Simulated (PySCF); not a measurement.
## Finite-field polarisability of I(2+) (iodine, charge +2)

[Kr] 4d10 5s2 5p3, high-spin 4S determinant. Computed with PySCF 2.14 in aug-cc-pVDZ-PP with ECP28MDF (5s4p3d, 32 functions), with a scalar-relativistic core potential. Frozen: 4s2 4p6 4d10. Energy changes in a uniform field (μhartree):

```csv
axis,F (au),HF,MP2,CCSD,CCSD(T)
x,0.0037,-97.364,-95.003,-94.455,-94.528
x,0.0074,-389.481,-380.041,-377.851,-378.142
```

(1) Derive α along x at CCSD(T) from the two fields.

(2) And the mean polarisability at each level?

A double-zeta set is small for polarisabilities.

Results:

(1) With ΔE = −αF²/2 − γF⁴/24, α = −(16 ΔE(F) − ΔE(2F))/(6F²) = 13.81 bohr³.

(2) HF 14.22, MP2 13.88, CCSD 13.80, CCSD(T) 13.81 bohr³.
